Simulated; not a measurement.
Results of a calculation; reference values are marked as such.
Task: Fm2+, 98 electrons, occupied as [Xe] 4f14 5d10 5f13 6s1 6p6 (not the ground configuration). Level of theory: scalar-relativistic Kohn-Sham, revPBE, spin-polarised, spherical densities, finite nucleus; open shells are filled with parallel spins first (spin-orbit coupling, left out, can overturn this in heavy ions); Fermi nuclear charge, rms radius 5.89 fm (estimated from 0.836 A^(1/3) + 0.57 fm) (a radial shooting solver on a logarithmic mesh with Libxc functionals). Some entries of the table are withheld. Estimate them.

| orbital | occ. | eigenvalue (eV) | <1/r> (bohr^-1) | <r> (bohr) |
|---|---|---|---|---|
| 1s up | 1 | -142576.7 | 143.7 | 0.01200 |
| 1s down | 1 | -142576.6 | 143.7 | 0.01200 |
| 2s up | 1 | -27562.71 | 33.95 | 0.05032 |
| 2s down | 1 | -27562.65 | 33.95 | 0.05032 |
| 2p up | 3 | -22159.48 | 26.91 | 0.04811 |
| 2p down | 3 | -22159.42 | 26.91 | 0.04811 |
| 3s up | 1 | -7148.803 | 12.40 | 0.1301 |
| 3s down | 1 | -7148.614 | 12.40 | 0.1301 |
| 3p up | 3 | -5676.891 | 10.45 | 0.1364 |
| 3p down | 3 | -5676.693 | 10.45 | 0.1364 |
| 3d up | 5 | -4559.879 | 9.593 | 0.1246 |
| 3d down | 5 | -4559.712 | 9.593 | 0.1246 |
| 4s up | 1 | -1915.198 | 5.436 | 0.2794 |
| 4s down | 1 | -1915.034 | 5.436 | 0.2794 |
| 4p up | 3 | -1436.039 | 4.666 | 0.3047 |
| 4p down | 3 | -1435.881 | 4.666 | 0.3047 |
| 4d up | 5 | -1010.399 | 4.208 | 0.3149 |
| 4d down | 5 | -1010.222 | 4.209 | 0.3148 |
| 4f up | 7 | -579.9015 | 3.869 | 0.3047 |
| 4f down | 7 | -579.6759 | 3.869 | 0.3046 |
| 5s up | 1 | -449.4550 | 2.514 | 0.5672 |
| 5s down | 1 | -448.9020 | 2.515 | 0.5670 |
| 5p up | 3 | -296.0960 | 2.133 | 0.6440 |
| 5p down | 3 | -295.4162 | 2.134 | 0.6436 |
| 5d up | 5 | -150.7966 | 1.788 | 0.7451 |
| 5d down | 5 | -149.9145 | 1.791 | 0.7440 |
| 6s up | 1 | -75.1420 | 1.058 | 1.254 |
| 6s down | 0 | -73.8016 | 1.055 | 1.257 |
| 6p up | 3 | -40.1804 | 0.8105 | 1.591 |
| 6p down | 3 | -39.1997 | 0.8029 | 1.604 |
| 5f up | 7 | -19.8462 | 1.206 | 1.115 |
| 5f down | 6 | -18.7408 | 1.203 | 1.123 |
| 7s up | 0 | -15.8062 | 0.3859 | 3.235 |
| 7s down | 0 | -15.6745 | 0.3833 | 3.258 |
| 6d up | 0 | -13.2282 | (1) | 2.640 |
| 6d down | 0 | -12.9301 | (2) | 2.691 |

Result: 
(1) 6d up <1/r> (bohr^-1): 0.4787
(2) 6d down <1/r> (bohr^-1): 0.4683

Cost: the calculation behind this took 0.46 s of wall time on one thread (processor not recorded).
